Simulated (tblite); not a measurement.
C7H8Cl (doublet state).
Numbering: `[CH3:1][C:2]1=[CH:3][CH2:4][CH:5][CH:6]=[C:7]1[Cl:8]` (hydrogens: H9, H10, H11 on C1; H12 on C3; H13, H14 on C4; H15 on C5; H16 on C6)

Structure optimised with GFN2-xTB, isolated species. This method treats the open shell by occupation alone, without spin polarisation.

Entries marked ? are missing. Bonds in one row agree within 0.01 Å.

```tsv
coordinate	value
C1–C2	1.498 Å
C2=C3	?
C3–C4	?
C4–C5	?
C5–C6	1.353 Å
C6=C7	?
C7–Cl8	1.722 Å
C2–C7	1.415 Å
C1–H9, C1–H10, C1–H11	1.088 Å
C3–H12	1.080 Å
C4–H13, C4–H14	1.102 Å
C5–H15	1.079 Å
C6–H16	1.080 Å
C1–C2–C3	?
C1–C2–C7	119.6°
C3–C2–C7	118.9°
C2–C3–C4	?
C3–C4–C5	113.0°
C4–C5–C6	122.0°
C5–C6–C7	?
C6–C7–Cl8	118.8°
C2–C7–C6	121.2°
C2–C7–Cl8	120.0°
```

Q: Fill in the missing values.

A: 
- C2=C3 = 1.357 Å, drawn double in a drawing that doesn't fit all lengths (ends: carbon bonded to 3 C; carbon bonded to 2 C and H); 0.10 Å below the sum of covalent radii, 1.46 Å.
- C3–C4 = 1.490 Å, drawn single in a drawing that doesn't fit all lengths (ends: carbon bonded to 2 C and H; carbon bonded to 2 C and 2 H); equal to the sum of covalent radii, 1.49 Å.
- C4–C5 = 1.489 Å, drawn single in a drawing that doesn't fit all lengths (ends: carbon bonded to 2 C and 2 H; carbon bonded to 2 C and H); equal to the sum of covalent radii, 1.49 Å.
- C6=C7 = 1.405 Å, drawn double in a drawing that doesn't fit all lengths (ends: carbon bonded to 2 C and H; carbon bonded to 2 C and Cl); 0.05 Å below the sum of covalent radii, 1.46 Å.
- C1–C2–C3 = 121.6°, at the carbon bonded to 3 C; the outer atoms are 2.493 Å apart.
- C2–C3–C4 = 123.8°, at the carbon bonded to 2 C and H, inside a 6-membered ring; the outer atoms are 2.512 Å apart.
- C5–C6–C7 = 121.1°, at the carbon bonded to 2 C and H, inside a 6-membered ring; the outer atoms are 2.401 Å apart.

Radii are Cordero's, carbon taken as 0.76, 0.73 or 0.69 Å for four, three, and two or fewer neighbours.

Its GFN2-xTB frequencies are all real (lowest 95 cm⁻¹).

These are computed values.

Wall times with 16 atoms in the input: GFN2-xTB geometry optimisation, 0.13 s; GFN2-xTB harmonic vibrations run, 0.47 s. They ran on one thread of Arm Neoverse V2. This isn't a like-for-like benchmark. The hosts were shared with other jobs.
